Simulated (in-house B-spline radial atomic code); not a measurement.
Successive ionisation energies of radium; each step leads to the configuration of the next row (after the last: [Xe] 4f14 5d10 6s2 6p1). Dirac energy differences include first-order Breit, QED and recoil terms. NIST's values go from ground level to ground level; the uncertainty of those that are theory runs from under 0.1 % in few-electron ions to several per cent in heavy many-electron ones. Computed with an all-electron radial atomic-structure program (B-spline basis): Dirac-Hartree-Fock, average of the configuration, finite nuclei.

| ion | configuration | ionisation energy (eV) | tabulated value (eV) | tabulated kind | computed minus tabulated (eV) | highest orbital | largest mean radius (bohr) |
| --- | --- | --- | --- | --- | --- | --- | --- |
| Ra | [Rn] 7s2 | 4.35 | 5.278424 | measured | -0.93 | 7s1/2 | 5.0328 |
| Ra+ | [Rn] 7s1 | 9.44 | 10.14718 | measured | -0.71 | 7s1/2 | 4.5165 |
| Ra2+ | [Xe] 4f14 5d10 6s2 6p6 | ? | ? | tabulated theory | ? | ? | ? |
| Ra3+ | [Xe] 4f14 5d10 6s2 6p5 | 43.88 | 41 | tabulated theory | 2.88 | 6p3/2 | 2.0604 |
| Ra4+ | [Xe] 4f14 5d10 6s2 6p4 | 54.98 | 52.9 | tabulated theory | 2.08 | 6p3/2 | 1.9994 |
| Ra5+ | [Xe] 4f14 5d10 6s2 6p3 | ? | ? | tabulated theory | ? | ? | ? |
| Ra6+ | [Xe] 4f14 5d10 6s2 6p2 | 78.53 | 82 | tabulated theory | -3.47 | 6p3/2 | 1.8976 |

Question: Fill in the row of Ra2+.

Answer: ionisation energy (eV): 33.29; tabulated value (eV): 31; computed minus tabulated (eV): 2.29; highest orbital: 6p3/2; largest mean radius (bohr): 2.1324.

Question: Fill in the row of Ra5+.

Answer: ionisation energy (eV): 66.54; tabulated value (eV): 64; computed minus tabulated (eV): 2.54; highest orbital: 6p3/2; largest mean radius (bohr): 1.9457.

Question: Where is the largest jump?

Answer: From Ra+ to Ra2+, by a factor of 3.53 (9.436 to 33.285 eV); the highest orbital goes from 7s1/2 to 6p3/2.

Where a p, d or f electron is removed, the computed value is a mean over both j, so it misses the tabulated one by a part of the spin-orbit splitting; averaging over terms and missing correlation add to the gap, relatively most at low charge.

Time and hardware: 8 timed runs behind this took 1.6 to 3.2 s of wall time each (median 1.8 s), on one thread (processor not recorded).
